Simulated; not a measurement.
Pm2+, 59 electrons, occupied as [Kr] 4d10 4f6 5s2 5p5 (not the ground configuration).

Method: scalar-relativistic Kohn-Sham, r2SCAN, spin-polarised, spherical densities, finite nucleus; open shells are filled with parallel spins first (spin-orbit coupling, left out, can overturn this in heavy ions); meta-GGA in the generalised Kohn-Sham scheme; Fermi nuclear charge, rms radius 4.962 fm; computed with a radial shooting solver on a logarithmic mesh with Libxc functionals.

Energy parts (hartree):
total: -10019.9576
kinetic: 10686.6598
electron-nucleus: -24342.2320
Hartree: 3864.9693
exchange-correlation: -229.3548

Orbitals (lengths in bohr, moments of r in powers of bohr; r(max) is where P^2 peaks):
orbital  occ.  eigenvalue (hartree)   r(max)
1s up       1             -1657.356  0.01479
1s down     1             -1657.353  0.01479
2s down     1             -270.4881  0.08375
2s up       1             -270.4875  0.08375
2p up       3             -241.4729  0.06762
2p down     3             -241.4714  0.06762
3s up       1             -59.51922   0.2383
3s down     1             -59.44445   0.2382
3p up       3             -50.35777   0.2336
3p down     3             -50.28219   0.2335
3d up       5             -37.80040   0.1921
3d down     5             -37.74060   0.1919
4s up       1             -12.30114   0.5527
4s down     1             -12.09618   0.5523
4p up       3              -9.28738   0.5769
4p down     3              -9.07874   0.5764
4d up       5              -5.01768   0.6044
4d down     5              -4.80169   0.6035
5s up       1              -2.08993    1.296
5s down     1              -1.92389    1.315
5p up       3              -1.36479    1.469
5p down     2              -1.23073    1.497
4f up       6              -0.52435   0.6463
4f down     0              -0.32097   0.6483

The highest occupied level is 4f up at -14.268 eV. Summed over all electrons, <r^2> = 41.02 bohr^2, which gives a Langevin (diamagnetic) susceptibility term of -32.5 x 10^-6 cm^3/mol. The electron density at the nucleus is 5.135e+05 e/bohr^3 (large components only).

The calculation behind this took 0.22 s of wall time on one thread (processor not recorded).
